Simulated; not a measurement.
Results of a calculation; reference values are marked as such.
Species: Zr. Configuration: [Ar] 3d10 4s2 4p5.75 4d2.25 5s2 (fractional occupations, a model configuration). Level of theory: scalar-relativistic Kohn-Sham, LDA (Slater exchange, VWN5 correlation), spin-polarised, spherical densities, finite nucleus; open shells are filled with parallel spins first (spin-orbit coupling, left out, can overturn this in heavy ions); Fermi nuclear charge, rms radius 4.2694 fm (a radial shooting solver on a logarithmic mesh with Libxc functionals).

Unscreened Slater integrals over Kohn-Sham orbitals (cm^-1). They are taken over the spin-up orbitals. Empty in this configuration: 5p.

| integral | value |
|---|---|
| F0(4d,4d) | 90950 |
| F2(4d,4d) | 43942 |
| F4(4d,4d) | 28116 |
| F0(4d,5s) | 64594 |
| G2(4d,5s) | 17069 |
| F0(4d,4p) | 109630 |
| F2(4d,4p) | 49717 |
| G1(4d,4p) | 59595 |
| G3(4d,4p) | 35861 |
| F0(4d,4s) | 113160 |
| G2(4d,4s) | 40383 |
| F0(4d,5p) | 50522 |
| F2(4d,5p) | 15772 |
| G1(4d,5p) | 9860.6 |
| G3(4d,5p) | 7118.3 |
| F0(5s,5s) | 54941 |
| F0(5s,4p) | 69588 |
| G1(5s,4p) | 4767.4 |
| F0(5s,4s) | 70383 |
| G0(5s,4s) | 2953.8 |
| F0(5s,5p) | 45929 |
| G1(5s,5p) | 27659 |
| F0(4p,4p) | 144700 |
| F2(4p,4p) | 75799 |
| F0(4p,4s) | 152960 |
| G1(4p,4s) | 103070 |
| F0(4p,5p) | 52883 |
| F2(4p,5p) | 9603.7 |
| G0(4p,5p) | 1886.8 |
| G2(4p,5p) | 2365.9 |
| F0(4s,4s) | 162970 |
| F0(4s,5p) | 53296 |
| G1(4s,5p) | 2721.7 |
| F0(5p,5p) | 40515 |
| F2(5p,5p) | 21240 |

Derived for the open shells (J is the average intra-shell exchange parameter used in DFT+U). 4p: J = F2/5 = 15160 cm^-1. 4d: Racah B = F2/49 - 5 F4/441 = 578.0 cm^-1, C = 35 F4/441 = 2231 cm^-1, C/B = 3.86, F4/F2 = 0.640, J = (F2 + F4)/14 = 5147 cm^-1.

Timing: the run behind this took 0.18 s of wall time on one thread (processor not recorded).
